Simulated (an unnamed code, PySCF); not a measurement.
Ga(Cp) (C₅H₅Ga), SMILES [Ga+].c1cc[cH-]c1 (of its parts, which are bonded in the computed structure), neutral, multiplicity 1.

Geometry optimised at ωB97X-D3(BJ)/def2-SVP. The isomer is the one that the SMILES or the coordinates give; other isomers of the formula were not compared.

Vertical ionisation energy (IE) and electron affinity (EA) in eV. Rows of orbital energies are one-electron estimates. Where ΔSCF, EOM or ADC give a negative EA the extra electron is unbound and the value depends on the basis.

```csv
level,IE,EA
"−ε(HOMO), −ε(LUMO), HF/def2-TZVP (PySCF)",[?],[?]
"ΔSCF, PBE0/def2-SVPD (unnamed code), final states of multiplicity 2 and 2",8.62,-1.05
```

**Question.** What belongs in the gaps? (The exact figures need the calculation; the answer reports its results.)

**Answer.** 
- −ε(HOMO), −ε(LUMO), HF/def2-TZVP (PySCF), IE: 8.65
- −ε(HOMO), −ε(LUMO), HF/def2-TZVP (PySCF), EA: -2.25

**Question.** What vertical singlet–triplet gap does ΔSCF give with PBE0/def2-SVPD (unnamed code)? (Estimate from the structure and the level; the computed values follow.)

**Answer.** 4.58 eV (triplet above singlet where positive).
